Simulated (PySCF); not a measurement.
Excited states between 380 and 750 nm. Vertical TDDFT excitations of isolated species (PySCF; the level stands beside each; core orbitals frozen in the response), one conformer each, no solvent.

1. `O=C=CS[SiH2]C=O`
2. `O=C[Si@@H]1CC(=S)O1`
3. `O=C1CS[SiH2]C1=O`
4. `O=CC(=C=S)O[SiH3]`
5. `C(#CC=S)C`
6. `c1cccs1`
7. `CC(=O)[C@@H]1COCC[SiH2]1`

Question: For which of them does the calculation put a singlet between 380 and 750 nm?

Answer: 1, 2, 3, 4 and 5.

1. (B3LYP/def2-SVPD on a GFN2-xTB geometry) 402 nm (f 0.004); 372 nm (f 0.001); 316 nm (f 0.009); 309 nm (f 0.008); 276 nm (f 0.022). S1 lies in the visible range (380 to 750 nm), at 402 nm, f = 0.0041; light of that wavelength is violet, and its complementary colour is yellow-green; a Tamm–Dancoff triplet lies at 509 nm, without intensity as long as spin–orbit coupling is left out.
2. (B3LYP/def2-SVPD on a GFN2-xTB geometry) 409 nm (f 0.006); 391 nm (f 0.023); 376 nm (f 0.034); 296 nm (f 0.003); 253 nm (f 0.023). 2 computed singlets (S1 to S2) lie in the visible range (380 to 750 nm), the largest f among them at 391 nm, f = 0.023; light of that wavelength is violet, and its complementary colour is yellow-green; a Tamm–Dancoff triplet lies at 523 nm, without intensity as long as spin–orbit coupling is left out.
3. (B3LYP/def2-SVPD on a GFN2-xTB geometry) 545 nm (f 0.000); 358 nm (f 0.006); 326 nm (f 0.003); 267 nm (f 0.001); 262 nm (f 0.007). S1 lies in the visible range (380 to 750 nm), at 545 nm, dark in the vertical dipole picture (f under 0.0005); light of that wavelength is green, and its complementary colour is purple; a Tamm–Dancoff triplet lies at 699 nm, without intensity as long as spin–orbit coupling is left out.
4. (B3LYP/def2-SVPD on a GFN2-xTB geometry) 691 nm (f 0.000); 357 nm (f 0.009); 298 nm (f 0.000); 287 nm (f 0.297); 262 nm (f 0.000). S1 lies in the visible range (380 to 750 nm), at 691 nm, dark in the vertical dipole picture (f under 0.0005); light of that wavelength is red, and its complementary colour is blue-green; a Tamm–Dancoff triplet lies at 481 nm, without intensity as long as spin–orbit coupling is left out.
5. (CAM-B3LYP/def2-SVPD on a GFN2-xTB geometry) 597 nm (f 0.000); 322 nm (f 0.000); 277 nm (f 0.334); 197 nm (f 0.116); 194 nm (f 0.018). S1 lies in the visible range (380 to 750 nm), at 597 nm, dark in the vertical dipole picture (f under 0.0005); light of that wavelength is yellow to orange, and its complementary colour is blue to green-blue; a Tamm–Dancoff triplet lies at 528 nm, without intensity as long as spin–orbit coupling is left out.
6. (CAM-B3LYP/def2-SVPD on a GFN2-xTB geometry) 210 nm (f 0.080); 207 nm (f 0.101); 194 nm (f 0.006); 194 nm (f 0.000); 181 nm (f 0.000).
7. (CAM-B3LYP/def2-SVPD on a PBE0-D3(BJ)/def2-SVP geometry) 274 nm (f 0.001); 181 nm (f 0.049); 179 nm (f 0.020); 171 nm (f 0.010); 167 nm (f 0.101).

Wall times: TDDFT CAM-B3LYP/def2-SVPD (3 runs, 9 to 21 atoms), 12 s to 6.3 min each; TDDFT B3LYP/def2-SVPD (4 runs, 11 atoms), 65 s to 1.7 min each. They ran on one thread of various Arm Neoverse and Intel Xeon processors (where recorded). The times give a sense of scale, and aren't a controlled comparison. Some hosts were shared, so the times are rough.
